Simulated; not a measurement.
Two members of one family (Series ZnMeX), computed with an electronic-structure code in the gas phase. The two geometries come from different levels. Binding counts from free atoms in the multiplicity of their measured ground term, without zero-point energy. A dash marks a value that wasn't run or was left out as unsound. The structures are stationary points that may keep the symmetry of their start. Remarks come from the PBE and PBE0 runs and from stability tests at other levels; not every state was tested. HOMO above LUMO (over both spins in singlets and doublets, within one spin in higher multiplets; at PBE or PBE0), or a gap under 0.15 eV within one spin, warns that the state may not be the lowest or that an electron is smeared out.

First: ZnMe(CCH) (singlet, charge 0, B3LYP-D4/def2-SVP geometry).

```
atom    x (Å)    y (Å)    z (Å)
 Zn1  -0.0071  -0.0197   0.0268
  C2  -0.3976  -1.1496   1.5535
  H3  -1.4148  -1.5680   1.4863
  H4  -0.3267  -0.5805   2.4953
  H5   0.3111  -1.9920   1.6139
  C6   0.3753   1.0861  -1.4690
  C7   0.6219   1.7980  -2.4300
  H8   0.8379   2.4257  -3.2768
```

```tsv
level	HOMO (eV)	LUMO (eV)	gap (eV)	vertical IE (eV)	vertical triplet (eV)	binding per atom (eV)
PBE-D4/def2-SVP	-6.40	-0.65	5.76	–	–	3.99
PBE-D4/def2-TZVP	-6.65	-1.36	5.29	9.79	4.89	3.94
r2SCAN-D4/def2-TZVP	-6.86	-1.09	5.77	9.82	4.67	3.87
PBE0-D4/def2-SVP	-7.65	0.29	7.95	–	–	3.91
ωB97X-V/def2-TZVP	-10.21	1.26	11.46	–	–	3.84
```

Metal–donor distances: 2 × C 1.90 to 1.94 Å. Remarks: gap within one spin near zero at PBE or PBE0 (+1 doublet).

Second: ZnMe(SiH3) (singlet, charge 0, PBE-D4/def2-SVP geometry).

```xyz
9

Zn   -0.191    0.154   -0.023
C    -1.710    1.366   -0.234
H    -1.695    1.860   -1.228
H    -1.701    2.164    0.539
H    -2.674    0.823   -0.144
Si    1.656   -1.322    0.228
H     1.735   -1.924    1.612
H     2.981   -0.636   -0.013
H     1.599   -2.484   -0.738
```

Q: Estimate the same table for the second.

A: 
| level | HOMO (eV) | LUMO (eV) | gap (eV) | vertical IE (eV) | vertical triplet (eV) | binding per atom (eV) |
| --- | --- | --- | --- | --- | --- | --- |
| PBE-D4/def2-SVP | -5.88 | -0.76 | 5.12 | – | – | 3.03 |
| PBE-D4/def2-TZVP | -6.01 | -1.53 | 4.47 | 8.86 | 4.24 | 2.99 |
| r2SCAN-D4/def2-TZVP | -6.23 | -1.30 | 4.92 | 8.90 | 4.22 | 3.01 |
| PBE0-D4/def2-SVP | -6.97 | 0.06 | 7.03 | – | – | 3.01 |
| ωB97X-V/def2-TZVP | -9.26 | 0.96 | 10.21 | – | – | 3.02 |

Metal–donor distances: 1 × C 1.95 Å, 1 × Si 2.38 Å.

Cost: 22 timed runs behind this (inputs of 8 to 9 atoms) took 0.4 to 49 s of wall time each (median 3.3 s), on 4 threads of Intel Xeon 6975P-C or Intel Xeon at 2.5 GHz. Of these: PBE-D4/def2-SVP single point (2 runs, 8 to 9 atoms), 0.4 to 1.9 s each; PBE0-D4/def2-SVP single point (2 runs, 8 to 9 atoms), 0.55 to 3.6 s each; PBE0-D4/def2-TZVP single point (2 runs, 8 to 9 atoms), 0.8 to 5 s each; PBE-D4/def2-TZVP single point (6 runs, 8 to 9 atoms), 0.65 to 49 s each; wB97X-V/def2-TZVP single point (2 runs, 8 to 9 atoms), 3 to 10 s each; B3LYP-D4/def2-SVP relaxation (8 atoms), 31 s. The times give a sense of scale, and aren't a controlled comparison. The hosts were shared with other jobs. The program was a development build.
